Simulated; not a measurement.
A geometry optimisation was started from the structure below. AlBH2, start arrangement: cis-bent.

```xyz
4

Al    -0.5807     0.0000    -0.9787
B     -0.5807     0.0000     1.0712
H      0.7417     0.0000    -1.7388
H      0.4198     0.0000     1.6462
```
Charge 0, spin multiplicity 1.

Level of theory: frozen-core CCSD(T)/def2-TZVP, restricted.

After 8 energy evaluations the energy has fallen by 139.7 kJ/mol and the network of the start is kept, and the end is a linear chain H–Al–B–H. The end point (C∞v): saddle of unresolved order (runs that reach this point disagree; here 436i, 436i cm⁻¹). The lowest imaginary mode moves mainly H3, H4. The symmetry of the start probably held the run here.
Followed downhill from there, the structure relaxes by a further 35.19 kJ/mol and now the bonds are those of the previous point: a trans-bent chain H–Al–B–H (now against before: Al–B 2.08 against 1.94 Å; sorted bond angles differing by up to 54°). The end point (Cs): minimum.

Final geometry:
Bonds (Å): Al1–B2 2.081, Al1–H3 1.592, B2–H4 1.198; angles (°): B2–Al1–H3 126.2, Al1–B2–H4 138.4.

Another start of this set ends 130.9 kJ/mol lower at this level ([BH2][Al]; C2v). The log notes that the restricted HF determinant, a minimum among restricted ones, is lowered by spin polarisation, as is common in HF with low-lying triplets, stretched bonds or diradicals. The multiplicity was held at 1; other spin states were not compared, and one may lie lower. At the first point: Another run at this linear structure gives bending modes that are not degenerate, as happens for one component of a Π or Δ state; one real determinant describes such a state only in part, and the triplet of the same configuration is expected lower. At the end point: The T1 diagnostic is 0.028, a warning sign for a single-reference method. Bonds are judged by distance (1.2 times the sum of covalent radii, 1.32 for bridging hydrogen, 1.5 where pieces are held stiffly; atoms across a flat four-ring of two O, N, S or halogen bridges, and doubly bridged s-block atoms, are not joined).
